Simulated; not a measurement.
All-electron atom: Cr in [Ar] 3d5 4s1. Calculated with a radial shooting solver on a logarithmic mesh with Libxc functionals: Dirac Kohn-Sham, exchange-only PBE, spin-unpolarised, spherical densities, finite nucleus; open shells fill j = l - 1/2 first; Fermi nuclear charge, rms radius 3.6452 fm.

Normalised radial functions P(r) = r R(r) (large component), r in bohr:

| r | 2p3/2 | 4s1/2 |
|---|---|---|
| 0.002743 | 0.0031 | 0.0165 |
| 0.003629 | 0.0054 | 0.0212 |
| 0.004764 | 0.0092 | 0.0270 |
| 0.006303 | 0.0158 | 0.0342 |
| 0.008274 | 0.0265 | 0.0425 |
| 0.01086 | 0.0442 | 0.0520 |
| 0.01437 | 0.0741 | 0.0624 |
| 0.01886 | 0.1208 | 0.0722 |
| 0.02476 | 0.1939 | 0.0798 |
| 0.03276 | 0.3087 | 0.0823 |
| 0.04299 | 0.4719 | 0.0757 |
| 0.05689 | 0.7045 | 0.0550 |
| 0.07467 | 0.9937 | 0.0183 |
| 0.09801 | 1.3243 | -0.0338 |
| 0.1297 | 1.6512 | -0.0935 |
| 0.1702 | 1.8655 | -0.1369 |
| 0.2234 | 1.8787 | -0.1382 |
| 0.2956 | 1.6269 | -0.0728 |
| 0.388 | 1.1763 | 0.0494 |
| 0.5134 | 0.6631 | 0.1834 |
| 0.6739 | 0.2841 | 0.2417 |
| 0.8846 | 0.0845 | 0.1676 |
| 1.17 | 0.0150 | -0.0375 |
| 1.536 | 0.0015 | -0.2842 |
| 2.033 | 0.0001 | -0.4881 |
| 2.668 | 0.0000 | -0.5710 |
| 3.502 | 0.0000 | -0.5255 |
| 4.634 | 0.0000 | -0.3855 |
| 6.082 | 0.0000 | -0.2281 |
| 7.983 | 0.0000 | -0.1030 |
| 10.56 | 0.0000 | -0.0311 |

2p3/2: eigenvalue -557.03 eV, 0 radial nodes, <r> = 0.261 bohr, 90 % of the charge inside 0.428 bohr. 4s1/2: eigenvalue -3.504 eV, 3 radial nodes at r = 0.0828, 0.351, 1.12 bohr, <r> = 3.53 bohr, 90 % of the charge inside 5.50 bohr.

Time and hardware: the calculation behind this needed 0.14 s of wall time on one thread (processor not recorded).
